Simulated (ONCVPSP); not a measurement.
# Scattering properties, ONCV potential for N (Z = 7)

```
Element                 : N (Z = 7)
Generator               : ONCVPSP 4.0.1
Type                    : optimised norm-conserving Vanderbilt (ONCV)
Functional              : LDA (Perdew-Wang 92)
Relativity              : scalar-relativistic
Frozen core             : [He]
Valence charge          : 5
Reference configuration : 2s2 2p3
Partial waves           : 2s: rc 0.95 bohr, ncon 3, nbas 6, qcut 7.6 1/bohr, local; 2p: rc 1.70 bohr, ncon 4, nbas 8, qcut 8.2 1/bohr, 1 projector; d scattering state at 0.11 Ha: rc 1.55 bohr, ncon 5, nbas 8, qcut 6.5 1/bohr, 1 projector
Local potential         : the s channel
Core correction         : Teter function, fcfact 5.75, rcfact 1
```

The phase is arctan(r·R′/R) of the radial function R(r), unwrapped; energies in Ha, scanned from -2 to 5 Ha. A pole is an energy at which the radial function vanishes at the test radius. The pseudo phase is shifted by a multiple of π to meet the all-electron one at the reference energy, and phase errors are pseudo minus all-electron; the curves can meet again beyond the range given. Levels narrower than the energy grid can be missing from the lists of poles.

Question: For each channel, where are the poles, and over which energies does the pseudopotential scatter like the atom?

Answer:

```tsv
channel	radius (bohr)	reference energy (Ha)	poles, all-electron	poles, pseudo	unbroken range about the reference energy with phases within 0.05 rad	phase error 1 Ha above the reference energy (rad)
s	0.96	-0.68	none	none	the whole range	-0.002
p	1.73	-0.27	0.36	0.37	below 1.4	+0.011
d	1.57	0.11	4.41	4.45	the whole range	+0.001
```

Phases in the s channel:

```
E (Ha)  all-electron  pseudo
 -1.98        -0.040  -0.046
 -1.62        -0.242  -0.246
 -1.26        -0.438  -0.440
 -0.90        -0.615  -0.616
 -0.54        -0.768  -0.768
 -0.18        -0.895  -0.895
  0.18        -1.000  -1.001
  0.54        -1.086  -1.089
  0.90        -1.158  -1.162
  1.26        -1.218  -1.224
  1.62        -1.269  -1.276
  1.98        -1.313  -1.321
  2.34        -1.351  -1.361
  2.70        -1.384  -1.397
  3.06        -1.414  -1.428
  3.42        -1.441  -1.457
  3.78        -1.465  -1.484
  4.14        -1.488  -1.509
  4.50        -1.508  -1.532
  4.86        -1.528  -1.555
```

Timing: the ONCVPSP run behind this took 1.1 s of wall time on one thread (processor not recorded).
